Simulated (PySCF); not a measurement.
These 2 structures share the formula C8H11F3. The calculation used PySCF 2.14.0, PBE0-D3(BJ)/def2-SVP geometry optimisation, gas phase. One conformer each; no zero-point energy, no entropy. No frequencies were run at this level. Point groups hold within 0.08 Å.

Question: Rank from lowest to highest electronic energy at this level (kcal/mol).
A. `[CH2:1]=[CH:2][C@H:3]([CH2:4][C:5]([F:6])([F:7])[F:8])[C:9](=[CH2:10])[CH3:11]` with C1–C2–C3–C4 -123°, C2–C3–C4–C5 68°, C2–C3–C9–C10 107°
B. `[CH3:1][CH2:2][C@:3]12[CH2:4][C@:5]([C:6]([F:7])([F:8])[F:9])([CH2:10]1)[CH2:11]2` with C1–C2–C3–C4 60°

Answer: A (0.0), B (7.6).

As drawn, the lower has a C=C bond outside aromatic rings, which the higher lacks; the higher has a four-membered ring and a quaternary carbon, which the lower lacks.

```json
{"SMILES": "C=C[C@H](CC(F)(F)F)C(=C)C", "E (Eh)": "-609.88690", "E rel (kcal/mol)": "0.0", "dipole (D)": "2.12", "point group": "C1", "A, B, C (MHz)": "1658, 701.6, 581.4"}
{"SMILES": "CC[C@]12C[C@](C(F)(F)F)(C1)C2", "E (Eh)": "-609.87480", "E rel (kcal/mol)": "7.6", "dipole (D)": "2.78", "point group": "–", "A, B, C (MHz)": "2617, 615.3, 602.3"}
```

As an exercise, what shares would exp(−E/RT) give at 1000 K from these electronic energies alone (no entropy, no degeneracies)?

RT = 1.987 kcal/mol: C=C[C@H](CC(F)(F)F)C(=C)C 97.9 %, CC[C@]12C[C@](C(F)(F)F)(C1)C2 2.1 %.

Run times: of two timed runs behind this (PBE0-D3(BJ)/def2-SVP geometry optimisation; inputs of 22 atoms), the shorter needed 3.4 min of wall time and the longer 7.8 min, on one thread of Arm Neoverse N1 (where recorded). Some hosts were shared, so the times are rough.
